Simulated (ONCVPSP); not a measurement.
## Building the ONCV potential for gallium (LDA (Perdew-Wang 92), non-relativistic).

Input for ONCVPSP 4.0.1:

```
# ATOM AND REFERENCE CONFIGURATION
# atsym  z   nc   nv     iexc    psfile
  Ga 31.00    3    5  -001012      upf
#
#   n    l    f
    1    0    2.00
    2    0    2.00
    2    1    6.00
    3    0    2.00
    3    1    6.00
    3    2   10.00
    4    0    2.00
    4    1    1.00
#
# PSEUDOPOTENTIAL AND OPTIMIZATION
# lmax
    2
#
#   l,   rc,      ep,       ncon, nbas, qcut
    0    1.10    0.00    4    7   13.20
    1    1.15    0.00    4    7   10.80
    2    1.35    0.00    5    9   13.20
#
# LOCAL POTENTIAL
# lloc, lpopt,  rc(5),   dvloc0
    4    3    0.80    2.00
#
# VANDERBILT-KLEINMAN-BYLANDER PROJECTORs
# l, nproj, debl
    0    2    3.80
    1    2    3.30
    2    3    3.40
#
# MODEL CORE CHARGE
# icmod, fcfact, rcfact
    0    0.00    0.00
#
# LOG DERIVATIVE ANALYSIS
# epsh1, epsh2, depsh
   -7.00    5.00    0.04
#
# OUTPUT GRID
# rlmax, drl
    6.00    0.01
#
# TEST CONFIGURATIONS
# ncnf
    4
# nvcnf
#   n    l    f
    5
    3    0    2.00
    3    1    6.00
    3    2   10.00
    4    0    2.00
    4    1    0.00
#
    5
    3    0    2.00
    3    1    6.00
    3    2   10.00
    4    0    1.00
    4    1    0.00
#
    5
    3    0    2.00
    3    1    6.00
    3    2   10.00
    4    0    0.00
    4    1    0.00
#
    5
    3    0    2.00
    3    1    6.00
    3    2   10.00
    4    0    1.00
    4    1    2.00
#
```

Command:

```bash
oncvpspnr.x < Ga.dat > Ga.out
```

Output (shortened: citation, most of the input echo, consistency checks and plot data are left out):

```
ONCVPSP  (Optimized Norm-Conservinng Vanderbilt PSeudopotential)
scalar-relativistic version 4.0.1

#   n    l    f        energy (Ha)
    1    0    2.00    -3.7017022E+02
    2    0    2.00    -4.5200719E+01
    2    1    6.00    -4.0093249E+01
    3    0    2.00    -5.2414243E+00
    3    1    6.00    -3.5844547E+00
    3    2   10.00    -7.3600424E-01
    4    0    2.00    -3.2799832E-01
    4    1    1.00    -1.0167053E-01

Reference configufation results
  iterations    28
  all-electron total energy (Ha)   -1.92183268D+03

Begin loop to  construct optimized pseudo wave functions
and semi-local pseudopoentials for all angular momenta

Calculating optimized projector #   1

 for l=   0

    Fraction of norm inside rc  0.943391
    Optimizing pswf for qcut=  13.18 a_B^-1,  ecut=  86.88 Ha
    Residual kinetic energy error=  1.92D-07 Ha

    Energy error per electron        Cutoff
         Ha          eV             Ha
         0.01000     0.27211       40.18
         0.00100     0.02721       53.42
         0.00010     0.00272       63.85
         0.00001     0.00027       72.36

Calculating optimized projector #   2

 for l=   0

    Fraction of norm inside rc  0.044158
    Optimizing pswf for qcut=  13.18 a_B^-1,  ecut=  86.88 Ha
    Residual kinetic energy error=  8.68D-08 Ha

    Energy error per electron        Cutoff
         Ha          eV             Ha
         0.01000     0.27211       26.81
         0.00100     0.02721       46.62
         0.00010     0.00272       60.29
         0.00001     0.00027       70.76

Calculating optimized projector #   1

 for l=   1

    Fraction of norm inside rc  0.936613
    Optimizing pswf for qcut=  10.79 a_B^-1,  ecut=  58.23 Ha
    Residual kinetic energy error=  2.92D-05 Ha

    Energy error per electron        Cutoff
         Ha          eV             Ha
         0.01000     0.27211       39.07
         0.00100     0.02721       47.54
         0.00010     0.00272       54.34
         0.00001     0.00027       91.86

Calculating optimized projector #   2

 for l=   1

    Fraction of norm inside rc  0.020112
    Optimizing pswf for qcut=  10.79 a_B^-1,  ecut=  58.23 Ha
    Residual kinetic energy error=  2.91D-06 Ha

    Energy error per electron        Cutoff
         Ha          eV             Ha
         0.01000     0.27211       25.71
         0.00100     0.02721       37.45
         0.00010     0.00272       46.98
         0.00001     0.00027       54.55

   Wellstate for l =  2  n =  5
     eigenvalue =   2.6640
     asymptotic potential =   3.1640
     half-point radius =  2.9056

   Wellstate for l =  2  n =  6
     eigenvalue =   6.0640
     asymptotic potential =   6.5640
     half-point radius =  2.6527

Calculating optimized projector #   1

 for l=   2

    Fraction of norm inside rc  0.889691
    Optimizing pswf for qcut=  13.20 a_B^-1,  ecut=  87.18 Ha
    Residual kinetic energy error=  2.02D-06 Ha

    Energy error per electron        Cutoff
         Ha          eV             Ha
         0.01000     0.27211       58.94
         0.00100     0.02721       68.77
         0.00010     0.00272       76.49
         0.00001     0.00027       82.52

Calculating optimized projector #   2

 for l=   2

    Fraction of norm inside rc  0.108705
    Optimizing pswf for qcut=  13.20 a_B^-1,  ecut=  87.18 Ha
    Residual kinetic energy error=  9.83D-06 Ha

    Energy error per electron        Cutoff
         Ha          eV             Ha
         0.01000     0.27211       57.52
         0.00100     0.02721       69.68
         0.00010     0.00272       78.88
         0.00001     0.00027       88.80

Calculating optimized projector #   3

 for l=   2

    Fraction of norm inside rc  0.118851
    Optimizing pswf for qcut=  13.20 a_B^-1,  ecut=  87.18 Ha
    Residual kinetic energy error=  7.29D-05 Ha

    Energy error per electron        Cutoff
         Ha          eV             Ha
         0.01000     0.27211       64.51
         0.00100     0.02721       76.53
         0.00010     0.00272       86.53
         0.00001     0.00027      137.69

Construct Vanderbilt / Kleinmman-Bylander projectors

B matrix Hermiticity error, ll=   0
   1   2    9.2204E-09

  Orthonormal projector coefficients  1.5840E+01  2.2598E+00

B matrix Hermiticity error, ll=   1
   1   2   -1.4908E-09

  Orthonormal projector coefficients -4.4447E+00 -1.5358E+00

B matrix Hermiticity error, ll=   2
   1   2   -8.4692E-09
   1   3    3.0589E-08
   2   3   -5.3359E-09

  Orthonormal projector coefficients -1.6130E+01 -7.7788E+00 -1.8446E+00

Pseudoatom total energy -251.085200

Diagnostic tests using Vanderbilt-Kleinman-Bylander pseudopotentials
  1 or more projectors used as specified by nproj input data

   l    rcore       rmatch      e in        delta e   norm test  slope test

   0   1.1026824   1.1361622  -5.2414243   0.0000002   1.0000001   1.0000001
   0   1.1026824   1.1361622  -0.3279983   0.0000000   1.0000000   1.0000000

   1   1.1567361   1.1918571  -3.5844547  -0.0000001   0.9999999   0.9999999
   1   1.1567361   1.1918571  -0.1016705   0.0000000   1.0000000   1.0000000

   2   1.3513933   1.3924246  -0.7360042  -0.0000000   1.0000000   1.0000000
   2   1.3513933   1.3924246   2.6639958   0.0000000   1.0000000   1.0000000
   2   1.3513933   1.3924246   6.0639958   0.0000001   1.0000000   1.0000000

 Testing for bound ghosts
   n   l    E NL Schr. Eq   E Basis Diag.   E Cutoff

   1   0       -5.241424       -5.241421    156.29
   2   0       -0.327998       -0.140598    156.29

   2   1       -3.584455       -3.584446    167.36
   3   1       -0.101671        0.190685    167.36

   3   2       -0.736004       -0.735544    303.89

 Testing for highly-localized positive-energy ghosts
       l    <radius>/rc     E Basis Diag.   E Cutoff

Test configuration 0

   n   l     f        eae           eps        diff
   1   0  2.0000 -370.17022460
   2   0  2.0000  -45.20071864
   2   1  6.0000  -40.09324920
   3   0  2.0000   -5.24142425   -5.24142406    1.94D-07
   3   1  6.0000   -3.58445469   -3.58445483   -1.42D-07
   3   2 10.0000   -0.73600424   -0.73600425   -9.60D-09
   4   0  2.0000   -0.32799832   -0.32799832    0.00D+00
   4   1  1.0000   -0.10167053   -0.10167053    0.00D+00

    Total energies and differences
      AE_ref= -1.92183268D+03  AE_tst= -1.92183268D+03  dif=  0.00D+00
      PS_ref= -2.51085200D+02  PS_tst= -2.51085200D+02  dif=  3.35D-12
      PSP excitation error= -3.35D-12

Test configuration 1

   n   l     f        eae           eps        diff
   1   0  2.0000 -370.47943492
   2   0  2.0000  -45.50700775
   2   1  6.0000  -40.39994647
   3   0  2.0000   -5.54836598   -5.54837356   -7.58D-06
   3   1  6.0000   -3.89145819   -3.89144125    1.69D-05
   3   2 10.0000   -1.04218359   -1.04232602   -1.42D-04
   4   0  2.0000   -0.60102185   -0.60100521    1.66D-05

    Total energies and differences
      AE_ref= -1.92183268D+03  AE_tst= -1.92161535D+03  dif=  2.17D-01
      PS_ref= -2.51085200D+02  PS_tst= -2.50867865D+02  dif=  2.17D-01
      PSP excitation error=  3.16D-06

Test configuration 2

   n   l     f        eae           eps        diff
   1   0  2.0000 -370.92564995
   2   0  2.0000  -45.94385662
   2   1  6.0000  -40.83765056
   3   0  2.0000   -5.98878279   -5.98920551   -4.23D-04
   3   1  6.0000   -4.33168451   -4.33194936   -2.65D-04
   3   2 10.0000   -1.47825510   -1.47905740   -8.02D-04
   4   0  1.0000   -0.95631167   -0.95621527    9.64D-05

    Total energies and differences
      AE_ref= -1.92183268D+03  AE_tst= -1.92083894D+03  dif=  9.94D-01
      PS_ref= -2.51085200D+02  PS_tst= -2.50091517D+02  dif=  9.94D-01
      PSP excitation error=  5.63D-05

Test configuration 3

psatom: WARNING lschvkbb convergence error n,l,iter=   3   1   4
ea(ii),et,emin,emax -1.100912E-01 -1.211003E-01 -1.211003E-01 -1.211003E-01
run_config: WARNING for fully non-local PS atom, stg. 1
 WARNING no output for configuration 4

Test configuration 4

   n   l     f        eae           eps        diff
   1   0  2.0000 -370.23803023
   2   0  2.0000  -45.26581104
   2   1  6.0000  -40.15840061
   3   0  2.0000   -5.30899956   -5.30921085   -2.11D-04
   3   1  6.0000   -3.65189959   -3.65207874   -1.79D-04
   3   2 10.0000   -0.80171707   -0.80202795   -3.11D-04
   4   0  1.0000   -0.36640085   -0.36638054    2.03D-05
   4   1  2.0000   -0.12860320   -0.12859841    4.79D-06

    Total energies and differences
      AE_ref= -1.92183268D+03  AE_tst= -1.92160047D+03  dif=  2.32D-01
      PS_ref= -2.51085200D+02  PS_tst= -2.50852996D+02  dif=  2.32D-01
      PSP excitation error=  8.39D-06
```

oncvpspnr.x prints “scalar-relativistic version” in its banner although the run is non-relativistic.

The run took about 3.1 s on one core of a shared server CPU.
